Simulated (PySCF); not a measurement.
**Nuclear repulsion and electron count by hand**

System: Al$_{2}$, triplet, geometry from GFN2-xTB (such geometries of metal compounds can be far from the true shape). Level: PySCF with MP2/cc-pVDZ. Sums are taken with unrounded values, so a last digit can differ.

Coordinates (Å):

```
atom        x        y         z
----  -------  -------  --------
Al1   0.00000  0.00000  -1.25283
Al2   0.00000  0.00000   1.25283
```

### Question
Work out the nuclear repulsion energy and the numbers of alpha and beta electrons.

### Answer
In atomic units each pair adds Z_i Z_j / r_ij, with r in bohr (1 bohr = 0.529177 Å).
| pair | r (Å) | r (bohr) | Z_i Z_j | term (Eh) |
|---|---|---|---|---|
| Al1-Al2 | 2.5057 | 4.7350 | 169 | 35.6916 |
The sum is 35.6916 Eh; PySCF gives 35.6916 Eh. The atomic numbers add up to 26, so at charge +0 there are 26 electrons; multiplicity 3 means 2 unpaired, so 14 alpha and 12 beta.
